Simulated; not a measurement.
## A geometry optimisation of CHCuFSi+ with B3LYP/6-31G*

The starting geometry of this gas-phase singlet was optimised with GFN2-xTB.

```xyz
5

C     0.2063    0.7663   -0.0510
Cu    0.6639    0.9698   -2.0290
F     1.2341   -1.1986    2.3640
Si    0.7052   -0.2346    1.2576
H    -0.5583    1.4849    0.2480
```

Question: Predict what becomes of its bonds when it is optimised with B3LYP/6-31G*.

Answer: A new bond forms, giving a structure given below by its coordinates. Distances that change by over a tenth: C1–Cu2 (2.04 → 1.81 Å). Contacts that close: Cu2–Si4 (3.50 → 2.29 Å).

The energy falls by 1.56 eV over 18 steps:

```tsv
step	E − E(last) (eV)
1	1.559
3	0.941
5	0.794
7	0.741
9	0.401
10	0.207
12	0.042
14	0.001
16	0.000
18	0.000
```

Final geometry (Å):

```xyz
5

C    -0.2571    0.7351    0.0456
Cu    1.0698    0.5299   -1.1637
F     1.1979   -1.3063    1.7347
Si    1.0150    0.1287    1.0912
H    -0.7743    1.7004    0.0820
```

Frequencies at the end are all real (lowest 131 cm⁻¹). Run with an electronic-structure code, 63 s on 1 thread of Arm Neoverse V2, on a shared host.
